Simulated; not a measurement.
trans-ReH(PMe2Ph)(CO)4 (C₁₂H₁₂O₄PRe), relaxed as a singlet with RKS PBE-D4/def2-SVP, starting from the GFN2-xTB geometry. Force threshold 0.03 eV/Å.

In the def2 sets Re takes a core potential; there is no spin–orbit coupling. The restricted singlet is unstable towards broken spin symmetry in Hartree–Fock (as tested in another run); at PBE-D4/def2-SVP this wasn't settled. Another isomer (singlet) lies 0.16 eV lower at PBE0-D4/def2-TZVP; other spin states weren't run for this one.

Start:

Cartesian coordinates in Å:
```
C 0.523 2.123 0.877
C 2.248 0.389 -0.560
C 0.118 -0.692 0.984
C -0.943 -1.561 0.765
C -1.212 -2.580 1.662
C -0.421 -2.739 2.786
C 0.639 -1.875 3.012
C 0.909 -0.857 2.119
C 0.654 1.137 -3.328
C -2.587 0.699 -1.139
C -0.835 -1.046 -2.567
C -1.049 2.832 -1.930
O 1.584 1.284 -3.977
O -3.550 0.628 -0.527
O -0.750 -2.161 -2.806
O -1.108 3.962 -1.767
P 0.473 0.647 -0.202
Re -0.943 0.888 -2.209
H -1.896 1.050 -3.572
H 1.191 1.963 1.724
H 0.872 2.974 0.291
H -0.484 2.333 1.240
H 2.608 1.222 -1.166
H 2.826 0.330 0.362
H 2.365 -0.536 -1.125
H -1.565 -1.442 -0.113
H -2.039 -3.249 1.479
H -0.628 -3.534 3.486
H 1.258 -1.996 3.889
H 1.740 -0.192 2.311
```

```csv
step,energy (eV),largest force component (eV/Å),SCF passes
1,-32206.7131,2.211,26
2,-32207.0124,1.092,28
3,-32207.0620,0.182,24
4,-32207.0675,0.082,23
5,-32207.0706,0.065,23
6,-32207.0721,0.062,23
7,-32207.0723,0.017,24
```

Force components are those of the run's own axes.

End:

Cartesian coordinates in Å:
```
C 0.552 2.142 0.927
C 2.307 0.389 -0.529
C 0.147 -0.707 1.030
C -0.929 -1.585 0.806
C -1.209 -2.618 1.715
C -0.414 -2.784 2.858
C 0.662 -1.912 3.092
C 0.941 -0.881 2.184
C 0.643 1.173 -3.405
C -2.655 0.697 -1.228
C -0.907 -1.043 -2.658
C -1.061 2.878 -1.984
O 1.510 1.349 -4.158
O -3.702 0.599 -0.735
O -0.936 -2.155 -2.994
O -1.169 4.033 -1.918
P 0.513 0.654 -0.169
Re -0.905 0.897 -2.175
H -1.871 1.098 -3.588
H 1.226 2.006 1.796
H 0.891 3.012 0.331
H -0.475 2.344 1.288
H 2.671 1.232 -1.148
H 2.915 0.320 0.394
H 2.417 -0.547 -1.111
H -1.553 -1.459 -0.089
H -2.054 -3.296 1.524
H -0.633 -3.593 3.571
H 1.290 -2.036 3.987
H 1.789 -0.208 2.385
```

By distances, no bond broke or formed. The bond that changes most is Re18–H19, from 1.67 to 1.72 Å (atoms count from 1).

No frequencies were taken in this run, so the end may be a saddle point.

Run time 33 s (2 threads of AMD EPYC 7R13 on a shared host and a share (18 GiB) of an NVIDIA H100 80GB HBM3), peak host memory 1 GiB.
